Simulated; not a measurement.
Values are calculated unless marked as measured or tabulated.
The radium ion Ra+, configuration [Xe] 4f14 5d10 6p6 7s1 6d2 (not the ground configuration). Level of theory: scalar-relativistic Kohn-Sham, SOGGA, spin-polarised, spherical densities, finite nucleus; open shells are filled with parallel spins first (spin-orbit coupling, left out, can overturn this in heavy ions); Fermi nuclear charge, rms radius 5.7211 fm (a radial shooting solver on a logarithmic mesh with Libxc functionals).

Normalised radial functions P(r) = r R(r), r in bohr:

| r | 5d down | 6d up |
|---|---|---|
| 0.0007831 | 0.0000 | 0.0000 |
| 0.001255 | 0.0000 | 0.0000 |
| 0.002013 | 0.0001 | 0.0000 |
| 0.003253 | 0.0004 | 0.0001 |
| 0.005215 | 0.0015 | 0.0005 |
| 0.00836 | 0.0053 | 0.0016 |
| 0.01351 | 0.0176 | 0.0053 |
| 0.02166 | 0.0539 | 0.0162 |
| 0.035 | 0.1467 | 0.0440 |
| 0.05612 | 0.3125 | 0.0936 |
| 0.08997 | 0.4390 | 0.1309 |
| 0.1454 | 0.1728 | 0.0495 |
| 0.2331 | -0.4863 | -0.1470 |
| 0.3767 | -0.4276 | -0.1146 |
| 0.6039 | 0.6955 | 0.2235 |
| 0.9682 | 1.1382 | 0.2115 |
| 1.565 | 0.4990 | -0.3245 |
| 2.509 | 0.0687 | -0.6441 |
| 4.022 | 0.0020 | -0.4315 |
| 6.5 | 0.0000 | -0.1075 |
| 10.42 | 0.0000 | -0.0075 |

5d down: eigenvalue -83.249 eV, 2 radial nodes at r = 0.166, 0.461 bohr, <r> = 0.988 bohr, 90 % of the charge inside 1.44 bohr. 6d up: eigenvalue -9.030 eV, 3 radial nodes at r = 0.165, 0.448, 1.20 bohr, <r> = 3.05 bohr, 90 % of the charge inside 4.53 bohr.

Cost: the run behind this took 0.4 s (wall time) on one thread (processor not recorded).
